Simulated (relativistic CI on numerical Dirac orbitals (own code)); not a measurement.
Radial Dirac CI calculation of Tc41+.

Command:

```sh
python run_levels.py task.json out
```

Input:

```
atom Tc  Z=43  charge=41  electrons=2
nucleus A=97  rms_radius_fm=4.4112
hamiltonian dirac-coulomb  breit=on  qed=on  c_scale=1
orbitals kli  potential=per-configuration
slater_scale 1
correlation none
mixing on
grid step=0.0125 r_max=3
scf mixing=0.4 start=green max_iterations=150 tolerance=1e-06 node_fill=0.05
configurations
  1s2
end
```

Output:

```
SCF 1: 1s2
 iter      energy (Ha)   residual   last orbital (Ha)
    1     -1868.927364   8.42e-01   -947.26177
    2     -1869.007244   5.05e-01   -936.56911
    3     -1869.051828   1.35e-03   -920.65308
    4     -1869.051830   2.32e-04   -920.68411
    5     -1869.051830   2.94e-07   -920.69021
orbital energies (Ha): 1s -920.6902
configuration averages (Ha): Dirac-Coulomb, Breit, QED
  1s2                          -1869.051830    1.067040    1.498666
levels: no., configuration, term, J, E (cm-1), weight
   1 1s2                    1S   0                0.0  1.00
lowest total energy -1866.486124 Ha
end: converged
```

Against the reference input this run has: SCF tolerance 1e-06. The reference run ends at -1866.486124 Ha with Breit and QED terms. The change (SCF tolerance 1e-06) leaves the energy and the levels as they were.
